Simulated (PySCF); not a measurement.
## Quadrupole couplings in SMILES [SeH][Si@@H](SC)N, CH7NSSeSi

Geometry:
```
atom   x (Å)   y (Å)   z (Å)
  C1   2.247   0.272   0.200
  S2   0.831  -0.316   1.183
 Si3  -0.665  -0.291  -0.337
  N4  -2.016  -1.099   0.339
 Se5  -1.319   1.792  -1.007
  H6   2.495  -0.430  -0.608
  H7   3.101   0.343   0.885
  H8   2.043   1.267  -0.221
  H9  -0.055  -0.830  -1.595
 H10  -1.934  -1.987   0.819
 H11  -2.948  -0.921  -0.015
 H12  -1.737   2.173   0.351
```

Calculated values (PySCF 2.14 with density-fitted X2C routines): field gradients with picture change, PBE0/pcJ-1 (dyall-v2z on Se, pcJ-1 with s functions decontracted on S, pcJ-1 with s functions decontracted on Si), spin–orbit X2C-1e with SNSO screening, no solvent, finite nuclei, PBE0-D3(BJ)/def2-SVP geometry.

Quadrupole moments (barn): 33S -0.0678, 14N 0.02044.

**Question.** Give Vzz, the asymmetry η and eQq/h.

**Answer.** 
```tsv
nucleus	atoms	Vzz (au)	η	eQq/h (MHz)
33S	S2	-2.181	0.87	34.7
14N	N4	-0.970	0.23	-4.66
```

**Question.** What do the heavy atoms' gradients become without picture change, and without relativity?

**Answer.** 
```csv
atoms,with picture change,without,non-relativistic
Se5,-4.508,-4.650,-4.223
```

Vzz in au. Without picture change the untransformed operator acts on decoupled orbitals, whose amplitude near the nucleus is too large.

Cost: of two timed runs behind this (inputs of 12 atoms), the shorter took 81 s of wall time and the longer 4.4 min, on one thread of Arm Neoverse V1. The hosts were shared with other jobs, which can slow a run.
